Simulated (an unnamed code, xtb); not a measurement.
Final energies of H6NSi3, multiplicity 2 in kcal/mol relative to the start "N1[SiH2][SiH][SiH2]1", each level at its own relaxed geometry (xtb for GFN2-xTB, else the unnamed code in def2-TZVP; the unnamed code runs unrestricted). A star marks a level that ends at another structure (bonds, symmetry or shape) than B3LYP (VWN5)-D3(BJ). These are local relaxations, not a global search.

Each isomer stands in the conformation that its start led to.

GFN2-xTB has no spin polarisation.

The structure taken as zero, at B3LYP (VWN5)-D3(BJ)/def2-TZVP:

```xyz
10

Si    -1.4001     0.0192    -0.3585
N     -0.0081    -1.0361    -0.3503
Si     1.4230    -0.1831     0.1744
Si     0.1022     1.7576     0.1257
H     -2.1025     0.0378    -1.6678
H     -2.4248    -0.3135     0.6683
H     -0.0318    -2.0157    -0.5966
H      2.5480    -0.2954    -0.7900
H      1.9492    -0.6270     1.4939
H     -0.0552     2.6561     1.3009
```
Charge 0, spin multiplicity 2.

Some of these ends are very flat (a mode under 20 cm⁻¹), so their symmetry is not resolved and earns no star.

```tsv
start	ends at B3LYP (VWN5)-D3(BJ) as	GFN2-xTB	B3LYP (VWN5)-D3(BJ)
N1[SiH2][SiH][SiH2]1	same bonds (Cs)	0.0	0.0
[SiH3]N1[SiH][SiH2]1	same bonds (C1)	-7.6*	8.7
[SiH2]N1[SiH2][SiH2]1	same bonds (Cs)	8.4	13.6
[SiH3][Si@@H]1N[SiH]1	same bonds (C1)	20.0*	23.4
[SiH2]/[SiH]=N/[SiH3]	same bonds (C1)	-5.8*	24.6
[SiH3][Si]1N[SiH2]1	same bonds (C1)	15.1*	19.9
N/[Si]=[SiH]/[SiH3]	same bonds (Cs)	24.9*	22.4
N1[SiH][SiH2][SiH2]1	same bonds (C1)	4.4*	0.4
```

* [SiH3]N1[SiH][SiH2]1, GFN2-xTB: same bonds (C1); against B3LYP (VWN5)-D3(BJ): Si–Si 2.30 against 2.25 Å; sorted bond angles differing by up to 12°; H–Si–Si–N torsions 64/78/101° against 90/93/99°, perhaps another electronic state.
* [SiH3][Si@@H]1N[SiH]1, GFN2-xTB: same bonds (C1); against B3LYP (VWN5)-D3(BJ): Si–Si 2.30/2.42 against 2.28/2.34 Å; sorted bond angles differing by up to 27°; N–Si–Si–Si torsions 62° against 96°, perhaps another electronic state.
* [SiH2]/[SiH]=N/[SiH3], GFN2-xTB: same bonds (C1); against B3LYP (VWN5)-D3(BJ): sorted bond angles differing by up to 9°; H–Si–N–Si torsions 2/53/68/173° against 4/8/117/124°.
* [SiH3][Si]1N[SiH2]1, GFN2-xTB: same bonds (C1); against B3LYP (VWN5)-D3(BJ): Si–Si 2.31/2.34 against 2.27/2.38 Å; sorted bond angles differing by up to 17°; Si–N–Si–Si torsions 138° against 114°, perhaps another electronic state.
* N/[Si]=[SiH]/[SiH3], GFN2-xTB: same bonds (Cs); against B3LYP (VWN5)-D3(BJ): Si–Si 2.24/2.29 against 2.33/2.36 Å; sorted bond angles differing by up to 19°; H–Si–Si–Si torsions 59/180° against 1/118/121°, perhaps another electronic state.
* N1[SiH][SiH2][SiH2]1, GFN2-xTB: same bonds (C1); against B3LYP (VWN5)-D3(BJ): sorted bond angles differing by up to 12°.
